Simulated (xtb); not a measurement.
xtb input (GFN-FF):

```bash
xtb mol.xyz --gfnff --opt tight --chrg 0 --uhf 4
```
mol.xyz:
```
3

W     -0.00000000    -0.00000000    -0.41228365
O      0.00000000     0.00000000     2.67972583
C      0.00000000     0.00000000     1.51186396
```

Output:

```
           -------------------------------------------------
          |                Calculation Setup                |
           -------------------------------------------------

          ==================== Thresholds ====================
          CN  :   150.00000
          rep :   500.00000
          disp:  2500.00000
          HB1 :   250.00000
          HB2 :   450.00000

          Pauling EN used:
          Z : 6  EN :  2.55
          Z : 8  EN :  3.44
          Z :74  EN :  1.70
          electric field strengths (au): 0.000

           -------------------------------------------------
          |           Force Field Initialization            |
           -------------------------------------------------

          distances ...
          ----------------------------------------
          generating topology and atomic info file ...
          pair mat ...
          computing topology distances matrix with Floyd-Warshall algo ...
          making topology EEQ charges ...
          #fragments for EEQ constrain: 1
          ----------------------------------------
          generating topology and atomic info file ...
          pair mat ...
          computing topology distances matrix with Floyd-Warshall algo ...
          making topology EEQ charges ...
          #fragments for EEQ constrain: 1
          rings ...
          # BATM   0
          # H in HB   0
          doing iterative Hueckel for 1 subsystem(s) ...

  atom   neighbors  erfCN metchar sp-hybrid imet pi  qest     coordinates
    1  W       1    0.98   0.03         2    2    0   0.292   -0.000000   -0.000000   -0.779103
    2  O       1    0.98   0.00         2    0    1  -0.378    0.000000    0.000000    5.063948
    3  C       2    1.92   0.00         1    0    1   0.086    0.000000    0.000000    2.857009

          #atoms :   3
          #bonds :   2
          #angl  :   1
          #tors  :   0
          #nmol  :   1
          #optfrag :   1
           -------------------------------------------------
          |                   G F N - F F                   |
          |          A general generic force-field          |
          |                  Version 1.0.3                  |
           -------------------------------------------------
          Number of HB bonds (bound hydrogen)     0
          Number of HB bonds (unbound hydrogen)   0
          Number of XB bonds                      0

 E+G (total)                   0 d,  0 h,  0 min,  0.000 sec
[...]
   gradient norm :     0.0001653 Eh/α   predicted    -0.2182148E-07 (  34.33%)
   displ. norm   :     0.0000715 α      lambda       -0.5108569E-08
   maximum displ.:     0.0000670 α      in ANC's #4, #3, #2, ...

   *** GEOMETRY OPTIMIZATION CONVERGED AFTER 5 ITERATIONS ***

------------------------------------------------------------------------
 total energy gain   :        -0.0044374 Eh       -2.7845 kcal/mol
 total RMSD          :         0.0954277 a0        0.0505 Å
 total power (kW/mol):        -2.3300564 (step)********** (real)
------------------------------------------------------------------------

 ANCopt (total)                0 d,  0 h,  0 min,  0.000 sec
 optimizer setup                ...        0 min,  0.000 sec ( 10.771%)
 model hessian                  ...        0 min,  0.000 sec (  3.470%)
 ANC generation                 ...        0 min,  0.000 sec ( 10.527%)
 coordinate transformation      ...        0 min,  0.000 sec (  2.920%)
 single point calculation       ...        0 min,  0.000 sec ( 17.446%)
 optimization log               ...        0 min,  0.000 sec ( 12.189%)
 hessian update                 ...        0 min,  0.000 sec (  1.790%)
 rational function              ...        0 min,  0.000 sec ( 18.331%)

================
 final structure:
================
3
 xtb: 6.7.1 (edcfbbe)
W           -0.00000000000000        0.00000000000000       -0.34236161432685
O           -0.00000000000000        0.00000000000000        2.63218384693401
C           -0.00000000000000       -0.00000000000000        1.48948390739284

 Bond Distances (Angstroems)
 ---------------------------
W1-C3=1.8318         O2-C3=1.1427         C3-W1=1.8318         C3-O2=1.1427
 O  C  Rav=1.1427 sigma=0.0000  Rmin=1.1427  Rmax=1.1427     1
 W  C  Rav=1.8318 sigma=0.0000  Rmin=1.8318  Rmax=1.8318     1

 selected bond angles (degree)
 --------------------
O2-C3-W1=180.00

 selected dihedral angles (degree)
 ---------------------------------

           -------------------------------------------------
          |                Final Singlepoint                |
           -------------------------------------------------
         :::::::::::::::::::::::::::::::::::::::::::::::::::::
         ::                     SUMMARY                     ::
         :::::::::::::::::::::::::::::::::::::::::::::::::::::
         :: total energy              -0.569012853681 Eh    ::
         :: gradient norm              0.000165277055 Eh/a0 ::
         ::.................................................::
         :: bond energy               -0.532198664718 Eh    ::
         :: angle energy               0.000000000000 Eh    ::
         :: torsion energy             0.000000000000 Eh    ::
         :: repulsion energy           0.045342415110 Eh    ::
         :: electrostat energy        -0.081207818898 Eh    ::
         :: dispersion energy         -0.000948785175 Eh    ::
         :: HB energy                  0.000000000000 Eh    ::
         :: XB energy                  0.000000000000 Eh    ::
         :: bonded atm energy          0.000000000000 Eh    ::
         :: external energy            0.000000000000 Eh    ::
         :: add. restraining           0.000000000000 Eh    ::
         :: total charge               0.000000000000 e     ::
         :::::::::::::::::::::::::::::::::::::::::::::::::::::

           -------------------------------------------------
          |                Property Printout                |
           -------------------------------------------------

molecular dipole:
                 x           y           z       tot (Debye)
 q only:        0.000      -0.000      -1.856       4.717
           -------------------------------------------------
          |                Geometry Summary                 |
           -------------------------------------------------

      molecular mass/u    :      211.8519184
   center of mass at/Å    :       -0.0000000       0.0000000      -0.0138644
  moments of inertia/u·Å² :        0.1086243E-32   0.1590044E+03   0.1590044E+03
rotational constants/cm⁻¹ :        0.1551921E+35   0.1060199E+00   0.1060199E+00

 * 2 selected distances

     #   Z          #   Z                                           value/Å
     1  74 W        3   6 C                                       1.8318457 (max)
     2   8 O        3   6 C                                       1.1427000 (min)

 * 2 distinct bonds (by element types)

   Z      Z             #   av. dist./Å        max./Å        min./Å
   6 C    8 O           1     1.1427000     1.1427000     1.1427000
   6 C   74 W           1     1.8318457     1.8318457     1.8318457

optimized geometry written to: xtbopt.xyz

           -------------------------------------------------
          | TOTAL ENERGY               -0.569012853681 Eh   |
          | GRADIENT NORM               0.000165277055 Eh/α |
           -------------------------------------------------
########################################################################
[WARNING] Runtime exception occurred
-1- gfnff_setup: Could not read topology file.
########################################################################

------------------------------------------------------------------------
------------------------------------------------------------------------
 total:
 SCF:
Note: The following floating-point exceptions are signalling: IEEE_UNDERFLOW_FLAG IEEE_DENORMAL
normal termination of xtb
 ANC optimizer:
```
